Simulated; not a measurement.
Values are calculated unless marked as measured or tabulated.
All-electron atom: Cu4+ in [Ar] 3d7. Code: a radial shooting solver on a logarithmic mesh with Libxc functionals. Model: Dirac Kohn-Sham, BLYP, spin-unpolarised, spherical densities, finite nucleus; open shells fill j = l - 1/2 first; Fermi nuclear charge, rms radius 3.8823 fm.

Normalised radial functions P(r) = r R(r) (large component), r in bohr:

```
   r/bohr * 2p1/2, o 3d3/2, + 3d5/2 (the largest magnitude, 2.13, reaches the edge; | marks zero, & curves that meet)
 0.003336 &
 0.004936 &*
 0.007364 &*
   0.0109 & *
  0.01613 &   *
  0.02406 &       *
  0.03561 &              *
   0.0527 |&                       *
  0.07799 | &                                    *
   0.1164 |   &                                               *
   0.1722 |        &                                             *
   0.2548 |               &                          *
   0.3802 |                     * &
   0.5626 |     *                     &
   0.8327 |*                       &
    1.232 *               &
    1.838 *      &
    2.721 * &
    4.026 &
    6.007 &
```

2p1/2: eigenvalue -1003.0 eV, 0 radial nodes, <r> = 0.204 bohr, 90 % of the charge inside 0.335 bohr. 3d3/2: eigenvalue -71.064 eV, 0 radial nodes, <r> = 0.805 bohr, 90 % of the charge inside 1.34 bohr. 3d5/2: eigenvalue -70.705 eV, 0 radial nodes, <r> = 0.808 bohr, 90 % of the charge inside 1.35 bohr.

Time and hardware: the calculation behind this took 0.11 s on one thread (processor not recorded).
